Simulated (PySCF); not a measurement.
C2H7FOSi. Atoms are numbered in the order given.

```xyz
12

C      1.7975    -1.0675    -0.4385
Si     0.4994     0.2308    -0.1142
F      0.6295     0.6937     1.4461
C     -1.2225    -0.4781    -0.3910
O     -2.1708     0.5574    -0.3198
H      1.8005    -1.3660    -1.4988
H      2.8001    -0.6858    -0.1923
H      1.6192    -1.9673     0.1709
H      0.7009     1.4473    -0.9494
H     -1.3884    -1.2706     0.3693
H     -1.2222    -0.9951    -1.3756
H     -3.0504     0.1773    -0.4050
```

Coordinates come from a PBE0-D3(BJ)/def2-SVP optimisation. The structure was generated by enumeration; whether it is a known compound was not checked. The values are those of a single conformer.

These are PBE/def2-TZVP in PySCF values and carry that method's errors.

ESP charges are fitted to the potential on shells at 1.4 to 2.0 van der Waals radii. Atomic charges (e):

```json
[
 {"atom": "C1", "IAO": "-0.76", "ESP fit": "-0.93", "Mulliken": "-0.49", "Löwdin": "-0.45", "meta-Löwdin": "-0.63"},
 {"atom": "Si2", "IAO": "1.22", "ESP fit": "0.84", "Mulliken": "0.52", "Löwdin": "0.18", "meta-Löwdin": "1.05"},
 {"atom": "F3", "IAO": "-0.52", "ESP fit": "-0.31", "Mulliken": "-0.30", "Löwdin": "0.00", "meta-Löwdin": "-0.49"},
 {"atom": "C4", "IAO": "-0.37", "ESP fit": "-0.09", "Mulliken": "-0.16", "Löwdin": "-0.49", "meta-Löwdin": "-0.26"},
 {"atom": "O5", "IAO": "-0.54", "ESP fit": "-0.60", "Mulliken": "-0.40", "Löwdin": "-0.02", "meta-Löwdin": "-0.52"},
 {"atom": "H6", "IAO": "0.17", "ESP fit": "0.22", "Mulliken": "0.13", "Löwdin": "0.14", "meta-Löwdin": "0.14"},
 {"atom": "H7", "IAO": "0.17", "ESP fit": "0.24", "Mulliken": "0.15", "Löwdin": "0.14", "meta-Löwdin": "0.14"},
 {"atom": "H8", "IAO": "0.16", "ESP fit": "0.23", "Mulliken": "0.14", "Löwdin": "0.13", "meta-Löwdin": "0.13"},
 {"atom": "H9", "IAO": "-0.14", "ESP fit": "-0.14", "Mulliken": "-0.05", "Löwdin": "-0.03", "meta-Löwdin": "-0.11"},
 {"atom": "H10", "IAO": "0.13", "ESP fit": "0.06", "Mulliken": "0.10", "Löwdin": "0.12", "meta-Löwdin": "0.10"},
 {"atom": "H11", "IAO": "0.13", "ESP fit": "0.05", "Mulliken": "0.09", "Löwdin": "0.12", "meta-Löwdin": "0.10"},
 {"atom": "H12", "IAO": "0.36", "ESP fit": "0.42", "Mulliken": "0.29", "Löwdin": "0.17", "meta-Löwdin": "0.34"}
]
```

Q: Give the Mayer and Wiberg (Löwdin basis) orders of the bonds. (The exact figures need the calculation; the answer reports its results.)

A: 
| bond | Mayer | Wiberg |
|---|---|---|
| C1–Si2 | 0.99 | 1.22 |
| Si2–F3 | 1.11 | 1.69 |
| Si2–C4 | 0.97 | 1.12 |
| C4–O5 | 1.04 | 1.64 |
| C1–H6 | 0.94 | 0.90 |
| C1–H7 | 0.95 | 0.90 |
| C1–H8 | 0.94 | 0.90 |
| Si2–H9 | 0.93 | 0.90 |
| C4–H10 | 0.92 | 0.87 |
| C4–H11 | 0.91 | 0.87 |
| O5–H12 | 0.90 | 1.02 |
